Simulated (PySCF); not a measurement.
Species: C3H8GeSi.
Bonds: C1–C2, C2–C3 (triple), C3–Si4, Si4–Ge5. Hydrogens: H6, H7, H8 on C1; H9, H10 on Si4; H11, H12, H13 on Ge5.

The closed-shell ground state was solved at several levels (PySCF, density fitting, gas phase). Geometry: PBE0-D3(BJ)/def2-SVP; no solvent, vibrations or thermal averaging. The calculation is non-relativistic and has no spin–orbit coupling, an omission that weighs most on germanium.

| level | basis functions | HOMO (eV) | LUMO (eV) | gap (eV) | dipole (D) |
| --- | --- | --- | --- | --- | --- |
| PBE/pcSseg-2 | 326 | -6.30 | -1.03 | 5.27 | 1.76 |
| PBE0/pcSseg-1 | 156 | -7.44 | -0.07 | 7.37 | 1.72 |

Task: What might wB97X-D/def2-SVPD (186 basis functions) give for the same quantities?

Result: HOMO -9.18 eV, LUMO 1.46 eV, gap 10.64 eV, dipole 1.70 D.

Task: Over all these levels, which gives the widest orbital gap and which the narrowest?

Result: wB97X-D/def2-SVPD (range-separated hybrid) has the widest, 10.64 eV, and PBE/pcSseg-2 (GGA) the narrowest, 5.27 eV. Functional and basis both differ between the two, so the spread mixes both effects.

Task: How far do the dipole and the HOMO energy spread over the levels?

Result: The dipole runs from 1.70 to 1.76 D (mean 1.73 D) and the HOMO from -9.18 to -6.30 eV.

Wall time of the runs with 13 atoms in the input: PBE0/pcSseg-1 NMR shielding, 15 s; PBE/pcSseg-2 NMR shielding, 62 s; TDDFT wB97X-D/def2-SVPD, 70 s. They ran on one thread of Arm Neoverse V1. Each time covers all that its run computed. The hosts were shared, so the times are rough.
